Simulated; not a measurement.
Isoelectronic series with 66 electrons, all held in the configuration [Xe] 4f10 6s2, which need not be the ground one along the series. Calculated with a radial shooting solver on a logarithmic mesh with Libxc functionals: scalar-relativistic Kohn-Sham, SCAN, spin-unpolarised, spherical densities, finite nucleus; meta-GGA in the generalised Kohn-Sham scheme; Fermi nuclear charge, rms radius of each element as measured or else 0.836 A^(1/3) + 0.57 fm. Total energies (hartree) and orbital eigenvalues (eV):

[
 {"ion": "Dy", "E (hartree)": "-12158.0050", "4f": "-3.0475", "6s": "-3.8947", "5p": "-25.7117"},
 {"ion": "Cm30+", "E (hartree)": "-30741.8063", "4f": "-1400.149", "6s": "-676.1204", "5p": "-1030.624"},
 {"ion": "Rg45+", "E (hartree)": "-44545.7194", "4f": "-2698.424", "6s": "-1360.076", "5p": "-1967.765"},
 {"ion": "Lv50+", "E (hartree)": "-50039.1607", "4f": "-3215.627", "6s": "-1649.077", "5p": "-2346.897"}
]

4f drops below 6s between Dy and Cm30+. 4f drops below 5p between Dy and Cm30+.

Cost: 4 timed runs behind this took 0.39 to 1.6 s of wall time each, on one thread (processor not recorded).
